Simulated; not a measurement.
PBE against CCSD(T) for [SnF]+. Each level is taken at its own relaxed geometries (where no basis is named, def2-TZVP with def2 ECPs; correlated levels with the program's default frozen cores; DFT functionals carry a dispersion term only where D3 is named).

The structure compared is the lowest at CCSD(T) among those that both levels reach and that pass the checks made (modes over 15 cm⁻¹, clear bonding, no singlet with degenerate open orbitals and, where defined, T1 under 0.022 for singlets or 0.03 for open shells and <S²> within 0.1 of the pure value). Its geometry at PBE:

```xyz
2

Sn    -0.4544    -0.4842    -0.6792
F      0.4544     0.4842     0.6792
```
Charge +1, spin multiplicity 1.

```tsv
quantity	HF/STO-3G	PBE	r2SCAN	r2SCANh	PBE0	CAM-B3LYP	MP2	CCSD(T)
mean F–Sn bond of the singlet (Å)	1.792	1.900	1.877	1.870	1.874	1.873	1.872	…
highest mode of the singlet (cm⁻¹)	773	654	690	700	694	699	704	…
```

Q: Estimate the withheld CCSD(T) values from the levels shown.

A: 
- mean F–Sn bond of the singlet (Å), CCSD(T): 1.871
- highest mode of the singlet (cm⁻¹), CCSD(T): 703

PBE − CCSD(T): mean F–Sn bond of the singlet (Å) +0.028; highest mode of the singlet (cm⁻¹) -49.

Singlets are restricted at MP2, CCSD(T). Singlets are unrestricted at HF/STO-3G, PBE, r2SCAN, r2SCANh, PBE0, CAM-B3LYP. CCSD(T) started from a stationary point reached with r2SCANh/def2-TZVP with def2 ECPs; MP2 started from a stationary point reached with r2SCANh/def2-TZVP with def2 ECPs. Multiplicity 3 is left out (a doubt on the state at CCSD(T)). 

CCSD(T) is a level with limits of its own, so these are differences from it and not errors. Differences are taken before rounding.
Spin–orbit coupling is left out, which matters for heavy atoms.
HF/STO-3G: All electrons are treated without relativity.
CCSD(T): Frozen orbitals beyond the core potentials: 5.
Bonds are judged by distance (1.2 times the sum of covalent radii, 1.32 for bridging hydrogen, 1.5 where pieces are held stiffly; atoms across a flat four-ring of two O, N, S or halogen bridges, and doubly bridged s-block atoms, are not joined).
